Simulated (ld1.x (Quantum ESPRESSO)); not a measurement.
## zirconium: TM pseudisation with PBEsol, fully relativistic reference atom.

Input for ld1.x (Quantum ESPRESSO) 7.5:

```
&input
   title='Zr', zed=40., rel=2, dft='PBESOL', iswitch=3,
   config='[Kr] 4d2 5s0 5p0', rel_dist='average',
   nld=5, rlderiv=2.70, eminld=-5.0, emaxld=5.0, deld=0.02
 /
 &inputp
   pseudotype=2, tm=.true., lloc=2,
   nlcc=.false.,
   file_pseudopw='Zr.UPF', file_wfcaegen='ae.wfc', file_wfcncgen='nc.wfc', file_beta='beta', file_chi='chi'
 /
3
5S  1  0   0.00   0.00  2.50  2.50  0.0
4P  2  1   6.00   0.00  1.45  1.45  0.0
4D  3  2   2.00   0.00  2.30  2.30  0.0
 &test
   configts(1)='4p6 4d2 5s0 5p0'
 /
```

Command:

```bash
ld1.x < Zr.in > Zr.out
```

Resulting log (shortened: banner, matrices, multipoles, cross overlaps and the repeated all-electron block are left out):

```
Program LD1 v.7.5
     --------------------------- All-electron run ----------------------------

     Zr
     dirac relativistic calculation

     atomic number is 40.00
     dft =PBESOL   lsd =0 sic =0 latt =0  beta=0.20 tr2=1.0E-14
     Exchange-correlation= PBESOL
                           (   1   4  10   8   0   0   0)
     mesh =1225 r(mesh) = 100.59681 a.u. xmin = -7.00 dx = 0.01250
     1 Ry =  13.60569312 eV, c = 137.03599908

     n l j   nl                  e(Ry)          e(Ha)          e(eV)
     Spin orbit split results
     1 0 0.5 1S 1( 2.00)     -1309.7608      -654.8804    -17820.2039
     2 0 0.5 2S 1( 2.00)      -182.3762       -91.1881     -2481.3541
     2 1 0.5 2P 1( 2.00)      -167.0696       -83.5348     -2273.0982
     2 1 1.5 2P 1( 4.00)      -160.7655       -80.3827     -2187.3257
     3 0 0.5 3S 1( 2.00)       -30.7632       -15.3816      -418.5548
     3 1 0.5 3P 1( 2.00)       -25.0664       -12.5332      -341.0455
     3 1 1.5 3P 1( 4.00)       -24.0622       -12.0311      -327.3823
     4 0 0.5 4S 1( 2.00)        -5.0641        -2.5321       -68.9010
     4 1 0.5 4P 1( 2.00)        -3.5340        -1.7670       -48.0826
     4 1 1.5 4P 1( 4.00)        -3.4025        -1.7013       -46.2937
     3 2 1.5 3D 1( 4.00)       -14.0092        -7.0046      -190.6049
     3 2 2.5 3D 1( 6.00)       -13.8257        -6.9128      -188.1080
     4 2 1.5 4D 1( 0.80)        -1.2758        -0.6379       -17.3582
     4 2 2.5 4D 1( 1.20)        -1.2643        -0.6321       -17.2015
     5 0 0.5 5S 1( 0.00)        -1.1687        -0.5844       -15.9012
     5 1 0.5 5P 1( 0.00)        -0.8561        -0.4280       -11.6476
     5 1 1.5 5P 1( 0.00)        -0.8395        -0.4197       -11.4217
     Averaged results
     1 0     1S 1( 2.00)     -1309.7608      -654.8804    -17820.2039
     2 0     2S 1( 2.00)      -182.3762       -91.1881     -2481.3541
     2 1     2P 1( 6.00)      -162.8669       -81.4334     -2215.9165
     3 0     3S 1( 2.00)       -30.7632       -15.3816      -418.5548
     3 1     3P 1( 6.00)       -24.3969       -12.1984      -331.9367
     4 0     4S 1( 2.00)        -5.0641        -2.5321       -68.9010
     4 1     4P 1( 6.00)        -3.4463        -1.7232       -46.8900
     3 2     3D 1(10.00)       -13.8991        -6.9495      -189.1068
     4 2     4D 1( 2.00)        -1.2689        -0.6344       -17.2642
     5 0     5S 1( 0.00)        -1.1687        -0.5844       -15.9012
     5 1     5P 1( 0.00)        -0.8450        -0.4225       -11.4970

     final scf error:  6.2E-15 reached in  30 iterations

     Etot =   -7192.341892 Ry,   -3596.170946 Ha,  -97856.796622 eV

     Ekin =    7432.197517 Ry,    3716.098758 Ha,  101120.198640 eV
     Encl =  -17321.762964 Ry,   -8660.881482 Ha, -235674.591237 eV
     Eh   =    2920.586192 Ry,    1460.293096 Ha,   39736.599462 eV
     Exc  =    -223.362636 Ry,    -111.681318 Ha,   -3039.003487 eV

     normalization and overlap integrals

     s(1S/1S) =  1.000000  <r> =   0.0371  <r2> =    0.0019  r(max) =   0.0241
     s(2S/2S) =  1.000000  <r> =   0.1624  <r2> =    0.0311  r(max) =   0.1368
     s(2P/2P) =  1.000000  <r> =   0.1387  <r2> =    0.0236  r(max) =   0.1066
     s(2P/2P) =  1.000000  <r> =   0.1431  <r2> =    0.0250  r(max) =   0.1107
     s(3S/3S) =  1.000000  <r> =   0.4586  <r2> =    0.2413  r(max) =   0.4111
     s(3P/3P) =  1.000000  <r> =   0.4552  <r2> =    0.2417  r(max) =   0.3960
     s(3P/3P) =  1.000000  <r> =   0.4657  <r2> =    0.2528  r(max) =   0.4060
     s(4S/4S) =  1.000000  <r> =   1.2122  <r2> =    1.6666  r(max) =   1.0764
     s(4P/4P) =  1.000000  <r> =   1.3433  <r2> =    2.0680  r(max) =   1.1602
     s(4P/4P) =  1.000000  <r> =   1.3736  <r2> =    2.1621  r(max) =   1.1896
     s(3D/3D) =  1.000000  <r> =   0.4506  <r2> =    0.2457  r(max) =   0.3451
     s(3D/3D) =  1.000000  <r> =   0.4541  <r2> =    0.2495  r(max) =   0.3495
     s(4D/4D) =  1.000000  <r> =   1.9928  <r2> =    4.7281  r(max) =   1.5662
     s(4D/4D) =  1.000000  <r> =   2.0080  <r2> =    4.7998  r(max) =   1.5662
     s(5S/5S) =  1.000000  <r> =   3.1801  <r2> =   11.3600  r(max) =   2.8537
     s(5P/5P) =  1.000000  <r> =   3.7805  <r2> =   16.0770  r(max) =   3.3572
     s(5P/5P) =  1.000000  <r> =   3.8463  <r2> =   16.6329  r(max) =   3.4422

     ------------------------ End of All-electron run ------------------------

     --------------------- Generating NC pseudopotential ---------------------

      Generating local pot.: lloc=2, j= 1.50, matching radius rcloc =   2.3000

      Generating local pot.: lloc=2, j= 2.50, matching radius rcloc =   2.3000

     Fully relativistic calculation: |psi|^2

     Wfc 5S LC norm =  0.99995731 SC norm =  0.00003966 missing  0.00000303

     Wfc 4P LC norm =  0.99980632 SC norm =  0.00019360 missing  0.00000008

     Wfc 4P LC norm =  0.99981362 SC norm =  0.00018610 missing  0.00000028

      Wfc   5S  rcut= 2.487  Using Troullier-Martins method

      Wfc   4P  rcut= 1.435  Using Troullier-Martins method

      Wfc   4P  rcut= 1.435  Using Troullier-Martins method

     ------------------- End of pseudopotential generation -------------------

     Computing logarithmic derivative in   2.69767
     Computing logarithmic derivative in   2.69767
     Computing the partial wave expansion
     R is outside the sphere for l=    0 j= 0.50
     R is outside the sphere for l=    1 j= 0.50
     R is outside the sphere for l=    1 j= 1.50
       no projector for channel:   2
       no projector for channel:   2

     ---------------------- Testing the pseudopotential ----------------------

     Zr
     dirac relativistic calculation

     atomic number is 40.00   valence charge is 10.00
     dft =PBESOL   lsd =0 sic =0 latt =0  beta=0.20 tr2=1.0E-14
     mesh =1225 r(mesh) = 100.59681 xmin = -7.00 dx = 0.01250

     n l  j  nl             e AE (Ry)       e PS (Ry)    De AE-PS (Ry)
     2 1 0.5 4P   1( 2.00)       -3.53401       -3.53401        0.00000
     2 1 1.5 4P   1( 4.00)       -3.40252       -3.40256        0.00004
     3 2 1.5 4D   1( 0.80)       -1.27580       -1.26886       -0.00694  !
     3 2 2.5 4D   1( 1.20)       -1.26429       -1.26886        0.00457
     1 0 0.5 5S   1( 0.00)       -1.16872       -1.16872        0.00000
     3 1 0.5 5P   1( 0.00)       -0.85608       -0.85314       -0.00294
     3 1 1.5 5P   1( 0.00)       -0.83948       -0.83726       -0.00222

     eps = 5.7E-17  iter =  9

     Etot =   -7192.341892 Ry,   -3596.170946 Ha,  -97856.796622 eV
     Etotps =   -58.952019 Ry,     -29.476010 Ha,    -802.083085 eV

     Ekin =      24.426809 Ry,      12.213405 Ha,     332.343672 eV
     Encl =    -116.262571 Ry,     -58.131285 Ha,   -1581.832861 eV
     Ehrt =      38.022754 Ry,      19.011377 Ha,     517.325923 eV
     Ecxc =      -7.559584 Ry,      -3.779792 Ha,    -102.853379 eV
     Epseu=       2.420572 Ry,       1.210286 Ha,      32.933558 eV

     ---------------------- End of pseudopotential test ----------------------
```

Note: ghost state, extra bound levels that the all-electron valence spectrum of the same l lacks: s at -57.7 eV. A true bound ghost makes a file unfit for plane-wave use.

Generation and configuration tests took about 6.2 s on one core of a shared server CPU.

Transferability test of the new file with ld1.x, input:

```
&input
   title='Zr', zed=40., rel=2, dft='PBESOL', iswitch=2,
   config='[Kr] 4d2 5s0 5p0', rel_dist='average'
 /
 &test
   file_pseudo='Zr.UPF', nconf=8,
   configts(1)='4p6 4d2 5s0 5p0',
   configts(2)='4p6 4d2 5s2 5p0',
   configts(3)='4p6 4d2 5s1 5p0',
   configts(4)='4p6 4d1 5s0 5p0',
   configts(5)='4p6 4d2 5s1 5p1',
   configts(6)='4p6 4d2 5s0 5p1',
   configts(7)='4p6 4d2.5 5s1.5 5p0',
   configts(8)='4p6 4d1 5s2 5p1'
 /
```

```bash
ld1.x < Zr.test.in > Zr.test.out
```

Pseudopotential blocks of its output, shortened (energy terms left out; the distinct warnings before each block abridged to one line each):

```
     ---------------------- Testing the pseudopotential ----------------------

     n l  j  nl             e AE (Ry)       e PS (Ry)    De AE-PS (Ry)
     2 1 0.5 4P   1( 2.00)       -3.53401       -3.53401        0.00000
     2 1 1.5 4P   1( 4.00)       -3.40252       -3.40256        0.00004
     3 2 1.5 4D   1( 0.80)       -1.27580       -1.26886       -0.00694  !
     3 2 2.5 4D   1( 1.20)       -1.26429       -1.26886        0.00457
     1 0 0.5 5S   1( 0.00)       -1.16872       -1.16872        0.00000
     3 1 0.5 5P   1( 0.00)       -0.85608       -0.85314       -0.00294
     3 1 1.5 5P   1( 0.00)       -0.83948       -0.83726       -0.00222

     eps = 4.1E-17  iter =  9

     Etot =   -7192.341892 Ry,   -3596.170946 Ha,  -97856.796622 eV
     Etotps =   -58.952019 Ry,     -29.476010 Ha,    -802.083085 eV

     ---------------------- End of pseudopotential test ----------------------

          Warning: convergence not achieved
     ---------------------- Testing the pseudopotential ----------------------

     n l  j  nl             e AE (Ry)       e PS (Ry)    De AE-PS (Ry)
     2 1 0.5 4P   1( 2.00)       -2.47192       -2.48139        0.00947  !
     2 1 1.5 4P   1( 4.00)       -2.34088       -2.34992        0.00904  !
     3 2 1.5 4D   1( 0.80)       -0.27119       -0.26871       -0.00248
     3 2 2.5 4D   1( 1.20)       -0.26171       -0.26871        0.00700  !
     1 0 0.5 5S   1( 2.00)       -0.32810       -0.32868        0.00058
     3 1 0.5 5P   1( 0.00)       -0.11195       -0.11118       -0.00077
     3 1 1.5 5P   1( 0.00)       -0.10446       -0.10397       -0.00049

     eps = 1.8E-11  iter =201

     Etot =   -7193.817731 Ry,   -3596.908866 Ha,  -97876.876432 eV
     Etotps =   -60.429408 Ry,     -30.214704 Ha,    -822.183977 eV
     dEtot_ae =      -1.475839 Ry
     dEtot_ps =      -1.477388 Ry,   Delta E=       0.001550 Ry

     ---------------------- End of pseudopotential test ----------------------

          Warning: convergence not achieved
     ---------------------- Testing the pseudopotential ----------------------

     n l  j  nl             e AE (Ry)       e PS (Ry)    De AE-PS (Ry)
     2 1 0.5 4P   1( 2.00)       -2.96394       -2.97009        0.00615  !
     2 1 1.5 4P   1( 4.00)       -2.83290       -2.83880        0.00590  !
     3 2 1.5 4D   1( 0.80)       -0.74153       -0.73786       -0.00368
     3 2 2.5 4D   1( 1.20)       -0.73114       -0.73786        0.00672  !
     1 0 0.5 5S   1( 1.00)       -0.73311       -0.73411        0.00100
     3 1 0.5 5P   1( 0.00)       -0.46724       -0.46617       -0.00107
     3 1 1.5 5P   1( 0.00)       -0.45517       -0.45456       -0.00061

     eps = 3.8E-12  iter =201

     Etot =   -7193.290684 Ry,   -3596.645342 Ha,  -97869.705590 eV
     Etotps =   -59.901527 Ry,     -29.950763 Ha,    -815.001789 eV
     dEtot_ae =      -0.948792 Ry
     dEtot_ps =      -0.949507 Ry,   Delta E=       0.000716 Ry

     ---------------------- End of pseudopotential test ----------------------

          ---------------------- Testing the pseudopotential ----------------------

     n l  j  nl             e AE (Ry)       e PS (Ry)    De AE-PS (Ry)
     2 1 0.5 4P   1( 2.00)       -4.43816       -4.43982        0.00166
     2 1 1.5 4P   1( 4.00)       -4.30208       -4.30364        0.00155
     3 2 1.5 4D   1( 0.40)       -2.07741       -2.06787       -0.00954  !
     3 2 2.5 4D   1( 0.60)       -2.06352       -2.06787        0.00436
     1 0 0.5 5S   1( 0.00)       -1.77007       -1.76521       -0.00487
     3 1 0.5 5P   1( 0.00)       -1.39387       -1.38820       -0.00568  !
     3 1 1.5 5P   1( 0.00)       -1.37057       -1.36615       -0.00442

     eps = 2.3E-15  iter =  9

     Etot =   -7190.682139 Ry,   -3595.341070 Ha,  -97834.214529 eV
     Etotps =   -57.292777 Ry,     -28.646388 Ha,    -779.507936 eV
     dEtot_ae =       1.659753 Ry
     dEtot_ps =       1.659243 Ry,   Delta E=       0.000510 Ry

     ---------------------- End of pseudopotential test ----------------------

          Warning: convergence not achieved
     ---------------------- Testing the pseudopotential ----------------------

     n l  j  nl             e AE (Ry)       e PS (Ry)    De AE-PS (Ry)
     2 1 0.5 4P   1( 2.00)       -2.56274       -2.56821        0.00548  !
     2 1 1.5 4P   1( 4.00)       -2.43158       -2.43685        0.00527  !
     3 2 1.5 4D   1( 0.80)       -0.34862       -0.34508       -0.00354
     3 2 2.5 4D   1( 1.20)       -0.33870       -0.34508        0.00638  !
     1 0 0.5 5S   1( 1.00)       -0.38084       -0.38205        0.00120
     3 1 0.5 5P   1( 0.33)       -0.15606       -0.15559       -0.00048
     3 1 1.5 5P   1( 0.67)       -0.14789       -0.14771       -0.00018

     eps = 1.3E-10  iter =201

     Etot =   -7193.591994 Ry,   -3596.795997 Ha,  -97873.805123 eV
     Etotps =   -60.202349 Ry,     -30.101175 Ha,    -819.094692 eV
     dEtot_ae =      -1.250102 Ry
     dEtot_ps =      -1.250330 Ry,   Delta E=       0.000228 Ry

     ---------------------- End of pseudopotential test ----------------------

          ---------------------- Testing the pseudopotential ----------------------

     n l  j  nl             e AE (Ry)       e PS (Ry)    De AE-PS (Ry)
     2 1 0.5 4P   1( 2.00)       -3.04923       -3.05004        0.00081
     2 1 1.5 4P   1( 4.00)       -2.91793       -2.91878        0.00085
     3 2 1.5 4D   1( 0.80)       -0.81227       -0.80685       -0.00542  !
     3 2 2.5 4D   1( 1.20)       -0.80150       -0.80685        0.00534  !
     1 0 0.5 5S   1( 0.00)       -0.78044       -0.78200        0.00157
     3 1 0.5 5P   1( 0.33)       -0.51253       -0.51174       -0.00079
     3 1 1.5 5P   1( 0.67)       -0.50034       -0.50002       -0.00032

     eps = 5.1E-16  iter = 14

     Etot =   -7193.015634 Ry,   -3596.507817 Ha,  -97865.963343 eV
     Etotps =   -59.624570 Ry,     -29.812285 Ha,    -811.233607 eV
     dEtot_ae =      -0.673742 Ry
     dEtot_ps =      -0.672551 Ry,   Delta E=      -0.001191 Ry

     ---------------------- End of pseudopotential test ----------------------

          Warning: convergence not achieved
     ---------------------- Testing the pseudopotential ----------------------

     n l  j  nl             e AE (Ry)       e PS (Ry)    De AE-PS (Ry)
     2 1 0.5 4P   1( 2.00)       -2.39434       -2.39940        0.00507  !
     2 1 1.5 4P   1( 4.00)       -2.26432       -2.26914        0.00482
     3 2 1.5 4D   1( 1.00)       -0.22026       -0.21649       -0.00377
     3 2 2.5 4D   1( 1.50)       -0.21144       -0.21649        0.00505  !
     1 0 0.5 5S   1( 1.50)       -0.30469       -0.30562        0.00093
     3 1 0.5 5P   1( 0.00)       -0.09943       -0.09846       -0.00097
     3 1 1.5 5P   1( 0.00)       -0.09273       -0.09199       -0.00073

     eps = 1.0E-12  iter =201

     Etot =   -7193.779444 Ry,   -3596.889722 Ha,  -97876.355503 eV
     Etotps =   -60.391894 Ry,     -30.195947 Ha,    -821.673578 eV
     dEtot_ae =      -1.437551 Ry
     dEtot_ps =      -1.439875 Ry,   Delta E=       0.002323 Ry

     ---------------------- End of pseudopotential test ----------------------

          Warning: convergence not achieved
     ---------------------- Testing the pseudopotential ----------------------

     n l  j  nl             e AE (Ry)       e PS (Ry)    De AE-PS (Ry)
     2 1 0.5 4P   1( 2.00)       -2.74696       -2.76291        0.01594  !
     2 1 1.5 4P   1( 4.00)       -2.61305       -2.62836        0.01531  !
     3 2 1.5 4D   1( 0.40)       -0.47287       -0.47273       -0.00014
     3 2 2.5 4D   1( 0.60)       -0.46154       -0.47273        0.01119  !
     1 0 0.5 5S   1( 2.00)       -0.43271       -0.43246       -0.00026
     3 1 0.5 5P   1( 0.33)       -0.18305       -0.18303       -0.00002
     3 1 1.5 5P   1( 0.67)       -0.17296       -0.17334        0.00038

     eps = 2.7E-12  iter =201

     Etot =   -7193.595870 Ry,   -3596.797935 Ha,  -97873.857860 eV
     Etotps =   -60.202437 Ry,     -30.101218 Ha,    -819.095883 eV
     dEtot_ae =      -1.253978 Ry
     dEtot_ps =      -1.250418 Ry,   Delta E=      -0.003560 Ry

     ---------------------- End of pseudopotential test ----------------------
```
